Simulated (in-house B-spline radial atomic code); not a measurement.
Checks on a self-consistent run for the californium ion Cf⁺, [Rn] (5f5/2)6 (5f7/2)4 7s1. Method: Dirac-Hartree-Fock, average of the jj configuration, Fermi nucleus of rms radius 5.84348 fm. Calculated with an all-electron radial atomic-structure program (B-spline basis).

```csv
orbital,q,ε (Eh),<1/r>,<r²>,small-component weight
1s1/2,2,-4997.21549,137.732,0.000218053,0.14777
2s1/2,2,-964.00469,35.3553,0.00317495,0.035304
2p1/2,2,-930.77888,35.3193,0.00215822,0.03549
2p3/2,4,-737.05953,24.5176,0.0033131,0.029186
3s1/2,2,-251.68290,12.7711,0.0205708,0.012244
3p1/2,2,-236.51903,12.6748,0.0183796,0.012207
3p3/2,4,-190.71646,9.81927,0.0243914,0.010367
3d3/2,4,-167.21287,9.70148,0.0182059,0.010221
3d5/2,6,-158.31811,9.16494,0.0197848,0.0097776
4s1/2,2,-68.34988,5.46669,0.0941109,0.004529
4p1/2,2,-61.32875,5.35749,0.0931946,0.0044311
4p3/2,4,-48.86415,4.40694,0.118385,0.0037685
4d3/2,4,-37.78018,4.22567,0.11602,0.0035398
4d5/2,6,-35.52237,4.03696,0.123809,0.0033746
4f5/2,6,-20.92407,3.78287,0.11341,0.0030133
4f7/2,8,-20.28055,3.70875,0.117344,0.0029398
5s1/2,2,-16.32474,2.43862,0.39469,0.0014983
5p1/2,2,-13.42052,2.32479,0.424348,0.001397
5p3/2,4,-10.23399,1.97563,0.536024,0.0011616
5d3/2,4,-5.94638,1.74751,0.66447,0.00094272
5d5/2,6,-5.32509,1.67827,0.708457,0.0008904
5f5/2,6,-0.68989,1.16558,1.60232,0.0004626
5f7/2,4,-0.58195,1.11984,1.79,0.00043231
6s1/2,2,-2.70652,1.00957,1.97804,0.00035544
6p1/2,2,-1.78211,0.907889,2.42263,0.00029522
6p3/2,4,-1.22283,0.739551,3.43115,0.00020272
7s1/2,1,-0.41591,0.325857,16.1705,3.7411e-05
```

Electron-electron repulsion V_ee = 11685.2675 hartree.

Problem. What total energy follows from the eigenvalues?

Solution. The eigenvalues count the repulsion twice, so E = Σqε - V_ee = -21374.038 - 11685.268 = -33059.305 hartree; the run printed -33059.305.

Problem. Does the Dirac virial theorem hold?

Solution. For a point nucleus E = -2c²Σq·w, with w the small-component weight. Here Σq·w = 0.87901 and c = 137.0360, so the ratio E/(-2c²Σq·w) is 1.001388; the finite nucleus accounts for the departure from 1.

Problem. What diamagnetic shielding (Lamb formula) and susceptibility (Langevin formula) do the radii give?

Solution. σ = (α²/3)Σq<1/r> = 884.696/(3·137.036²) = 15704 ppm, and χ = -0.79199×10⁻⁶·Σq<r²> = -55.62×10⁻⁶ cm³/mol with Σq<r²> = 70.227 bohr². Both are non-relativistic formulas without the paramagnetism of open shells; for so heavy an element the full relativistic shielding is larger by tens of per cent and can be twice as large.

Time and hardware: the calculation behind this took 1.8 s of wall time on one thread (processor not recorded).
